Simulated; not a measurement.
Values are calculated unless marked as measured or tabulated.
The bromine ion Br1.25+, configuration [Ar] 3d10 4s2 4p(up 2, down 1.75) (fractional occupations, a model configuration).

Level of theory: scalar-relativistic Kohn-Sham, LDA (Slater exchange, Perdew-Wang correlation), spin-polarised, spherical densities, finite nucleus; Fermi nuclear charge, rms radius 4.1629 fm (a radial shooting solver on a logarithmic mesh with Libxc functionals).

Energy parts (Ry):
part                        energy
total                  -5204.90980
kinetic                 5315.68552
electron-nucleus      -12523.21016
Hartree                 2179.24706
exchange-correlation    -176.63221

Orbitals (lengths in bohr, moments of r in powers of bohr):
orbital  occ.  eigenvalue (Ry)      <r>
1s up       1        -978.2834  0.04280
1s down     1        -978.2820  0.04280
2s up       1        -128.2489   0.1898
2s down     1        -128.2480   0.1898
2p up       3        -113.3548   0.1656
2p down     3        -113.3535   0.1656
3s up       1        -18.48546   0.5525
3s down     1        -18.48363   0.5525
3p up       3        -13.78266   0.5648
3p down     3        -13.78058   0.5647
3d up       5         -5.97490   0.5902
3d down     5         -5.97221   0.5900
4s up       1         -2.45921    1.619
4s down     1         -2.44431    1.619
4p up       2         -1.49411    1.927
4p down  1.75         -1.47984    1.930

The highest occupied level is 4p down at -20.134 eV. Summed over all electrons, <r^2> = 29.64 bohr^2, which gives a Langevin (diamagnetic) susceptibility term of -23.5 x 10^-6 cm^3/mol. Spin moment in Bohr magnetons: 0.25. The density falls to 0.001 e/bohr^3 at r = 3.75 bohr. The spin density at the nucleus is -0.06107 e/bohr^3 (1s -0.02841, 2s 0.00584, 3s -0.00800, 4s -0.03049). The electron density at the nucleus is 4.477e+04 e/bohr^3 (large components only).

Run time: the calculation behind this took 0.16 s (wall time) on one thread (processor not recorded).
